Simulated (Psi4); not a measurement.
Intended: C3H6O, charge -1, doublet, geometry from GFN2-xTB (a state made from the parent by changing its charge; the spin is typed, not shown lowest) (a gas-phase anion, which may not be bound at this level), HF/6-31G* run with Psi4.

Input for Psi4:
```
memory 2 GB

molecule {
-1 2
C 
C  1 1.522012
C  2 1.522012 1 112.356892
O  2 1.313489 3 120.138653 1 150.060945
H  1 1.111970 2 113.658856 4 -89.186373
H  1 1.100041 5 106.300632 2 122.400595
H  1 1.090621 6 108.441843 5 -115.088850
H  3 1.090621 2 109.919165 4 -31.077380
H  3 1.111970 8 107.294794 2 -124.046628
H  3 1.100041 8 108.441843 9 -114.438252
symmetry d2h
}

set {
  basis 6-31g*
  reference uhf
}

energy('scf')
print_variables()
```

Output, abridged:

```
Molecule: geometry: Molecule is not complete, please use 'update_geometry'
                    once all variables are set.

Traceback (most recent call last):
  File "psi4", line 375, in <module>
  File "<string>", line 32, in <module>
  File "site-packages/psi4/driver/driver.py", line 446, in energy

RuntimeError:
Fatal Error: User specified point group (D2h) is not a subgroup of the highest detected point group (C1). If this is because the symmetry increased, try to start the calculation again from the last geometry, after checking any symmetry-dependent input, such as DOCC.
The most recent 5 function calls were:

psi::PsiException::PsiException(std::__cxx11::basic_string<char, std::char_traits<char>, std::allocator<char> >, char const*, int)
psi::Molecule::update_geometry()

Printing out the relevant lines from the Psithon --> Python processed input file:
    symmetry d2h
    """)
    core.IO.set_default_namespace("")
    core.set_global_option("BASIS", "6-31g*")
    core.set_global_option("REFERENCE", "uhf")
--> energy('scf')
    print_variables()

!----------------------------------------------------------------------------------!
!                                                                                  !
! Fatal Error: User specified point group (D2h) is not a subgroup of the highest   !
!     detected point group (C1). If this is because the symmetry increased, try to !
!     start the calculation again from the last geometry, after checking any       !
!     symmetry-dependent input, such as DOCC.                                      !
! The most recent 5 function calls were:                                           !
! psi::PsiException::PsiException(std::__cxx11::basic_string<char,                 !
!     std::char_traits<char>, std::allocator<char> >, char const*, int)            !
! psi::Molecule::update_geometry()                                                 !
!                                                                                  !
!----------------------------------------------------------------------------------!
```

Question: What went wrong, and how is it mended?

Answer: A point group was forced that the molecule lacks. The program stops before any SCF cycle: `Fatal Error: User specified point group (D2h) is not a subgroup of the highest`. Mend: drop the line.
```diff
 H  3 1.100041 8 108.441843 9 -114.438252
-symmetry d2h
 }
```
The mended run converges to -191.86738 Eh.
